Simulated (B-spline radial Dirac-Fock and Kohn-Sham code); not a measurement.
**Electron momentum distribution of Bh⁺: Compton profiles**

System: the Bh⁺ ion in the configuration [Rn] 5f14 6d4 7s2 (predicted ground configuration).

Input file task.json (cfg lists n, l and occupation; rrms is the nuclear radius in fm):

```json
{"items": [{
  "Z": 107,
  "q": 1,
  "cfg": [[1, 0, 2], [2, 0, 2], [2, 1, 6], [3, 0, 2], [3, 1, 6], [3, 2, 10], [4, 0, 2], [4, 1, 6], [4, 2, 10], [4, 3, 14], [5, 0, 2], [5, 1, 6], [5, 2, 10], [5, 3, 14], [6, 0, 2], [6, 1, 6], [6, 2, 4], [7, 0, 2]],
  "A": 270,
  "rrms": 5.9733,
  "do": ["scatter"],
  "s": [0.0, 0.05, 0.1, 0.15, 0.2, 0.25, 0.3, 0.35, 0.4, 0.45, 0.5, 0.6, 0.7, 0.8, 0.9, 1.0, 1.1, 1.2, 1.4, 1.6, 1.8, 2.0, 2.5, 3.0, 3.5, 4.0, 5.0, 6.0],
  "pz": [0, 0.1, 0.2, 0.3, 0.4, 0.5, 0.6, 0.8, 1.0, 1.2, 1.4, 1.6, 1.8, 2.0, 2.5, 3.0, 4.0, 5.0, 7.0, 10.0, 15.0, 20.0, 30.0, 40.0, 60.0, 100.0],
  "hv_scatter": [1000, 8047.8, 10000, 17479.3, 100000, 200000, 500000, 1000000]
}]}
```

Command: `python xray_run.py task.json out`

Model: the impulse approximation on configuration-average Dirac-Fock orbitals. Program: a radial B-spline solver. pz is in atomic units of momentum; subshell profiles are per electron, for a selection of subshells; open shells are spread over both j values by their weights.

```tsv
pz	J total	J 2s1/2	J 5p3/2	J 6d5/2	J 7s1/2
0	12.12	0.0209	0.129	0.363	1.14
0.1	11.99	0.0209	0.129	0.363	1.08
0.2	11.62	0.0209	0.129	0.363	0.906
0.3	11.13	0.0209	0.129	0.362	0.680
0.4	10.62	0.0209	0.129	0.360	0.460
0.5	10.17	0.0209	0.129	0.355	0.285
0.6	9.796	0.0209	0.129	0.345	0.168
0.8	9.192	0.0209	0.129	0.308	0.0723
1	8.616	0.0209	0.128	0.254	0.0601
1.2	8.004	0.0209	0.126	0.194	0.0585
1.4	7.397	0.0208	0.123	0.140	0.0493
1.6	6.849	0.0208	0.120	0.0958	0.0359
1.8	6.388	0.0208	0.115	0.0632	0.0235
2	6.015	0.0208	0.110	0.0404	0.0145
2.5	5.344	0.0207	0.0920	0.0130	0.00557
3	4.820	0.0206	0.0717	0.00622	0.00480
4	3.782	0.0203	0.0359	0.00534	0.00337
5	2.885	0.0200	0.0169	0.00380	0.00128
7	1.915	0.0191	0.0111	0.000864	0.000587
10	1.291	0.0174	0.00628	0.000437	0.000234
15	0.6851	0.0139	0.00130	0.000144	7.72e-05
20	0.3995	0.0102	0.00107	3.91e-05	3.54e-05
30	0.1663	0.00453	0.000161	2.89e-05	7.42e-06
40	0.08268	0.00171	9.17e-05	1.13e-05	5.21e-06
60	0.02810	0.000496	5.02e-05	1.20e-06	< 1e-6
100	0.007234	0.000403	5.46e-06	< 1e-6	< 1e-6
```

J(0) = 12.12. The 7s1/2 subshell gives the largest part, 19 %.

Mean momentum ⟨p⟩ by subshell (a.u.): 1s1/2 155, 2s1/2 54.8, 2p1/2 70.1, 2p3/2 49.5, 3s1/2 26.1, 3p1/2 30.9, 3p3/2 24.8, 3d3/2 29.8, 3d5/2 28.3, 4s1/2 14.0, 4p1/2 15.8, 4p3/2 13.4, 4d3/2 15.2, 4d5/2 14.5, 4f5/2 16.2, 4f7/2 15.9, 5s1/2 7.44, 5p1/2 8.06, 5p3/2 6.87, 5d3/2 7.17, 5d5/2 6.86, 5f5/2 6.28, 5f7/2 6.11, 6s1/2 3.32, 6p1/2 3.41, 6p3/2 2.67, 6d3/2 2.13, 6d5/2 1.97, 7s1/2 1.02.

Values without a named source are computed, but for edge energies of neutral atoms, which are taken from tables.
